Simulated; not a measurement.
Two structures of C2H11GeN, closed shell, reached by relaxing down either side of one saddle point (PBE0-D4/def2-TZVP). Energies are electronic, without zero-point energy. Basis: def2-TZVPP and def2-QZVPP; cores frozen in the correlated methods. Filled d shells of the heavier atoms are correlated. The def2 sets are not built for correlating such inner shells, so the correlated values are less sure here. Extrapolation: Hartree–Fock as exp(−7.88 √X), correlation as X^−2.97. First:

```json
{"atom": "Ge1", "x (Å)": "-0.4567", "y (Å)": "2.0640", "z (Å)": "-1.0298"}
{"atom": "H2", "x (Å)": "-1.8726", "y (Å)": "1.5379", "z (Å)": "-0.7675"}
{"atom": "H3", "x (Å)": "0.2216", "y (Å)": "1.2983", "z (Å)": "-2.1716"}
{"atom": "H4", "x (Å)": "-0.5776", "y (Å)": "3.5423", "z (Å)": "-1.4668"}
{"atom": "H5", "x (Å)": "0.3936", "y (Å)": "2.0291", "z (Å)": "0.2466"}
{"atom": "H6", "x (Å)": "-0.6347", "y (Å)": "-1.4751", "z (Å)": "-0.6524"}
{"atom": "N7", "x (Å)": "-0.1354", "y (Å)": "-0.8381", "z (Å)": "-0.0460"}
{"atom": "C8", "x (Å)": "1.2802", "y (Å)": "-1.1249", "z (Å)": "-0.0781"}
{"atom": "C9", "x (Å)": "-0.6923", "y (Å)": "-0.8771", "z (Å)": "1.2863"}
{"atom": "H10", "x (Å)": "1.6351", "y (Å)": "-1.1295", "z (Å)": "-1.1105"}
{"atom": "H11", "x (Å)": "1.5509", "y (Å)": "-2.0862", "z (Å)": "0.3883"}
{"atom": "H12", "x (Å)": "1.8209", "y (Å)": "-0.3364", "z (Å)": "0.4539"}
{"atom": "H13", "x (Å)": "-1.7686", "y (Å)": "-0.6990", "z (Å)": "1.2447"}
{"atom": "H14", "x (Å)": "-0.2481", "y (Å)": "-0.0778", "z (Å)": "1.8870"}
{"atom": "H15", "x (Å)": "-0.5161", "y (Å)": "-1.8277", "z (Å)": "1.8158"}
```

Second:

```
15
angstrom
Ge 0.3186 1.8169 -0.2560
H -2.0418 -1.6547 -1.8243
H 0.8569 1.9643 -1.6870
H -1.0339 2.5226 -0.0773
H 1.3433 2.4184 0.7391
H -1.6056 -1.1449 -1.4889
N 0.0278 0.0203 0.0256
C 1.1234 -0.8702 -0.2765
C -0.6600 -0.3437 1.2417
H 1.5985 -0.5876 -1.2190
H 0.7498 -1.8953 -0.3905
H 1.9012 -0.8896 0.5052
H -1.5030 0.3281 1.4212
H -0.0126 -0.3246 2.1344
H -1.0625 -1.3602 1.1522
```

Question: Which bonds change from the first to the second?

Answer: C₂H₇N (CNC) + GeH₄ → C₂H₉GeN ([CH3][N]([CH3])[GeH3]) + H₂; bonds formed: Ge1–N7, H2–H6; bonds broken: Ge1–H2, H6–N7.

Question: Give the saddle point's structure and its height above each. (Judge from chemistry; the value comes from the calculation.)

Answer: By the calculation: 2.139 eV above the first and 1.838 eV above the second (CCSD(T) at an estimated basis limit (MP2 extrapolated from triple and quadruple zeta, plus CCSD(T) − MP2 in triple zeta)).
```
15
angstrom
Ge -0.1504 1.5048 -0.6982
H -1.4198 0.1533 -1.7196
H 0.5123 1.7096 -2.0629
H -1.4344 2.2846 -0.4046
H 0.8998 2.0169 0.3572
H -0.8848 -0.4619 -0.8795
N -0.1016 -0.3587 0.0045
C 1.1650 -1.0411 -0.2035
C -0.6517 -0.5051 1.3421
H 1.4102 -1.0201 -1.2681
H 1.0904 -2.0845 0.1160
H 1.9748 -0.5624 0.3554
H -1.6711 -0.1119 1.3530
H -0.0556 0.0373 2.0823
H -0.6829 -1.5609 1.6258
```

T1 diagnostic: at most 0.012.

Labels in which every atom is bracketed show which atoms are joined, not bond orders.

For scale, one of the runs: CCSD(T)/def2-TZVPP, 295 basis functions, launched by `dft run in.yaml --threads 8 --pin off --events-out ev --progress --plain --max-ram 19148MiB`. Time: 4.5 min of wall clock on 8 CPU threads of an Arm Neoverse V2; the host was shared. Peak host memory: 9.6 GiB.
